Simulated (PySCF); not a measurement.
C2H7FNSi2 (doublet state).
Geometry (GFN2-xTB, Å), atoms numbered from 1 in this order:
```
atom  x, y, z in Å
C1    -2.555    1.040   -1.017
N2    -1.740    0.569   -0.178
Si3   -0.859   -0.871    0.015
F4    -1.538   -2.194   -0.656
Si5    1.178   -0.737   -1.012
C6     2.542    0.107    0.014
H7    -2.999    0.471   -1.836
H8    -2.861    2.078   -0.930
H9    -0.933   -1.138    1.441
H10    1.293   -0.186   -2.380
H11    2.591   -0.294    1.022
H12    2.356    1.176    0.097
H13    3.520   -0.020   -0.440
```

The hyperfine couplings belong to this conformer and change with its torsions.

Identity: `C=N[Si@@H](F)[SiH]C` [radical].

Computed, not measured: UKS B3LYP, pcH-1 on C F H N Si, non-relativistic, mean-field spin-orbit, GIAO in PySCF 2.14.0. The structure is a single GFN2-xTB conformer in the gas phase; no vibrational or solvent corrections. A GFN2-xTB geometry isn't a minimum of the functional, and hyperfine couplings can be far from their values at a DFT geometry, by a factor of two or more for some ions and for spin on atoms past the first row. No stability test was run, so a lower SCF solution isn't excluded.

(1) Where do the isotropic ENDOR lines of N2, F4, H11/H12/H13, H10, H9, H7 and H8 fall at 1207.7 mT, to first order?

(2) Which pairs are centred on the nuclear Larmor frequency, and which on half the coupling?

## Answers

(1) For S = 1/2 in fast tumbling each set of equivalent nuclei gives two lines, ν± = |νn ± a/2| to first order, with νn = g_N μN B/h and μN/h = 7.62259 MHz/T.

```json
{"nuclei": "N2", "isotope": "14N", "g_N": "0.4038", "νn (MHz)": "3.72", "a_iso (MHz)": "10.40", "lower line (MHz)": "1.48", "upper line (MHz)": "8.92"}
{"nuclei": "F4", "isotope": "19F", "g_N": "5.2577", "νn (MHz)": "48.40", "a_iso (MHz)": "12.12", "lower line (MHz)": "42.34", "upper line (MHz)": "54.46"}
{"nuclei": "H11/H12/H13", "isotope": "1H", "g_N": "5.5857", "νn (MHz)": "51.42", "a_iso (MHz)": "27.97", "lower line (MHz)": "37.44", "upper line (MHz)": "65.41"}
{"nuclei": "H10", "isotope": "1H", "g_N": "5.5857", "νn (MHz)": "51.42", "a_iso (MHz)": "11.53", "lower line (MHz)": "45.65", "upper line (MHz)": "57.19"}
{"nuclei": "H9", "isotope": "1H", "g_N": "5.5857", "νn (MHz)": "51.42", "a_iso (MHz)": "-6.80", "lower line (MHz)": "48.02", "upper line (MHz)": "54.82"}
{"nuclei": "H7", "isotope": "1H", "g_N": "5.5857", "νn (MHz)": "51.42", "a_iso (MHz)": "-3.92", "lower line (MHz)": "49.46", "upper line (MHz)": "53.38"}
{"nuclei": "H8", "isotope": "1H", "g_N": "5.5857", "νn (MHz)": "51.42", "a_iso (MHz)": "-3.41", "lower line (MHz)": "49.72", "upper line (MHz)": "53.13"}
```

(2) Centred on νn, since |a| < 2νn: F4, H11/H12/H13, H10, H9, H7 and H8. Centred on |a|/2 and split by 2νn: N2.

Class means assume fast exchange of nuclei equivalent by connectivity; if that motion is slow, each nucleus keeps its own coupling. The three 1H nuclei of mean +28.0 MHz run from 4.1 to 68.1 MHz in the frozen geometry.

The largest Mulliken spin population is on Si5 (+0.96). The angles at Si5 add up to 341.5°, so it is pyramidal.

The PySCF run behind this (13 atoms in its input) took 63 s of wall time on one thread of Arm Neoverse V1, with a peak memory of 0.89 GiB. The host was shared, so the time is rough.
